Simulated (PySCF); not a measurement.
C4H12FNSi2.
SMILES with atom numbers: `[CH3:1][C:2]1([Si@H:3]([F:4])[NH:5][SiH3:6])[CH2:7][CH2:8]1`

NICS is the negative of the GIAO shielding at a point without a nucleus: at the ring centre (0) and 1 Å above and below it (1); zz is the component along the ring normal. Level: GIAO PBE0/pcSseg-1 (PySCF, non-relativistic, gas phase) on the GFN2-xTB geometry, one conformer.

Ring bond lengths (Å), with Mayer bond orders in brackets: C2–C7 1.506 (0.94), C7–C8 1.493 (0.96), C8–C2 1.507 (0.94).

Question: Give the NICS values of each ring in ppm.

Answer: 
```tsv
ring	type	NICS(0)	NICS(1), two faces	NICS(1)zz, two faces	rms pucker (Å)	centre to ring atoms, mean (Å)
C2–C7–C8	3-membered carbocycle; formal bonds all single	-45.9	-9.4 / -8.5	-25.5 / -23.0	0.00	0.87
```

Question: What do they say, and how far can they be read as aromaticity?

Answer: 
- C2–C7–C8: mean NICS(1)zz -24.3 ppm, shielded. C2, C7, C8 have four or more neighbours, and the NICS criterion for π rings isn't applied. NICS(0) lies 37 ppm below the mean NICS(1).

The values belong to the conformer `[CH3:1][C:2]1([Si@H:3]([F:4])[NH:5][SiH3:6])[CH2:7][CH2:8]1`: C1–C2–Si3–F4 173°, C2–Si3–N5–Si6 171°.

Cost: the PBE0/pcSseg-1 NMR shielding run behind this (20 atoms in its input) needed 64 s of wall time on one thread of Arm Neoverse N1, with a peak memory of 0.93 GiB. The host was shared, so the time is rough.
